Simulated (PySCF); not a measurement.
## How methods differ on the ionisation energy of Fr⁷⁶⁺

Fr⁷⁶⁺ [Ne] 3s1 [3s1/2^1, M_J = 1/2] → Fr⁷⁷⁺ [Ne], as a difference of total energies. All numbers are calculated (PySCF 2.14, the two-component X2C-1e Hamiltonian, in an uncontracted even-tempered set (17 s from 30 bohr⁻², ratio 2.4; 14 p from 39 bohr⁻², ratio 2.4; 4 d from 120 bohr⁻², ratio 2.6; 4 f from 180 bohr⁻², ratio 2.6)). Correlated levels: 1s2 frozen; the 44 highest virtual spinors dropped. "Screened" scales the spin-orbit matrix elements by Boettger's factors to mimic the two-electron term; Breit and QED terms are absent.

```tsv
method	ionisation energy (eV)
GHF (spin-free)	10597.6
GMP2 (spin-free)	10598.4
GHF (screened spin-orbit)	10595.7
GMP2 (screened spin-orbit)	10596.6
```

Breit and QED terms and the two-electron picture change are absent.

For comparison: 10590 ± 110 eV (theoretical estimate listed by NIST; NIST Atomic Spectra Database, ionization energies).
